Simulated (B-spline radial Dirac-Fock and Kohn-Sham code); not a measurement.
**1s emission of Db⁷⁺**

System: the Db⁷⁺ ion, [Rn] 5f12 (tabulated as the ground configuration, which this calculation does not bear out).

The computed values come from a radial finite-basis atomic code: one-electron (LDA, Dirac) transition rates at Dirac-Fock energies.

```tsv
line	multipole	energy (eV)	width (meV)	share (%)
K-L1	M1	128838.5	498	0.325
Kα2	E1	129857.3	47300	30.9
Kα1	E1	137332.7	70300	45.9
K-M1	M1	152266.7	161	0.105
Kβ3	E1	152735.5	8150	5.32
Kβ1	E1	154529.1	16700	10.9
Kβ5''	E2	155242.6	384	0.251
Kβ5'	E2	155569.4	400	0.261
K-N1	M1	158367.8	49.4	0.0322
Kβ2''	E1	158589.0	2100	1.37
Kβ2'	E1	159090.4	4620	3.02
K-N4	E2	159433.8	124	0.0811
K-N5	E2	159520.0	131	0.0853
K-O2	E1	160247.5	572	0.374
K-O3	E1	160381.4	1260	0.821
K-O4	E2	160523.2	31.2	0.0204
K-O5	E2	160543.2	32.5	0.0212
K-P2	E1	160682.0	121	0.0789
K-P3	E1	160710.3	256	0.167
```

The listed lines hold 100.0 % of the radiative rate. The radiative width is 153 eV in the length form and 157 eV in the velocity form; the two differ because the transition energies are not eigenvalue differences of the potential that gave the orbitals. Kα2/Kα1 is 0.673 and Kβ/Kα is 0.299.
